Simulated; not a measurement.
All-electron atom: the astatine ion At4+ in [Hg] 6p1.

All-electron calculation, scalar-relativistic Kohn-Sham, r2SCAN, spin-polarised, spherical densities, finite nucleus; open shells are filled with parallel spins first (spin-orbit coupling, left out, can overturn this in heavy ions); meta-GGA in the generalised Kohn-Sham scheme; Fermi nuclear charge, rms radius 5.5391 fm. Program: a radial shooting solver on a logarithmic mesh with Libxc functionals.

Energy parts (eV):
total: -622030.67
kinetic: 710198.92
electron-nucleus: -1554805.14
Hartree: 233742.38
exchange-correlation: -11166.84

Orbitals (lengths in bohr, moments of r in powers of bohr):
orbital  occ.  eigenvalue (eV)      <r^2>
1s up       1        -96014.98  0.0003253
1s down     1        -96014.93  0.0003253
2s up       1        -17474.21   0.004909
2s down     1        -17474.21   0.004909
2p up       3        -14869.99   0.004237
2p down     3        -14869.97   0.004237
3s up       1        -4308.548    0.03146
3s down     1        -4308.535    0.03146
3p up       3        -3566.688    0.03291
3p down     3        -3566.669    0.03291
3d up       5        -2841.942    0.02733
3d down     5        -2841.923    0.02733
4s up       1        -1054.905     0.1487
4s down     1        -1054.868     0.1487
4p up       3        -810.9513     0.1709
4p down     3        -810.9132     0.1709
4d up       5        -537.5879     0.1901
4d down     5        -537.5440     0.1901
4f up       7        -239.0857     0.2071
4f down     7        -239.0354     0.2070
5s up       1        -232.0321     0.6994
5s down     1        -231.9139     0.6998
5p up       3        -161.7170     0.9007
5p down     3        -161.6375     0.9005
5d up       5         -82.4233      1.409
5d down     5         -82.2429      1.394
6s up       1         -58.8402      3.699
6s down     1         -57.4469      3.613
6p up       1         -42.6084      5.204
6p down     0         -40.7896      5.117

The highest occupied level is 6p up at -42.608 eV. Summed over all electrons, <r^2> = 40.03 bohr^2, which gives a Langevin (diamagnetic) susceptibility term of -31.7 x 10^-6 cm^3/mol.

Run time: the calculation behind this took 0.36 s of wall time on one thread (processor not recorded).
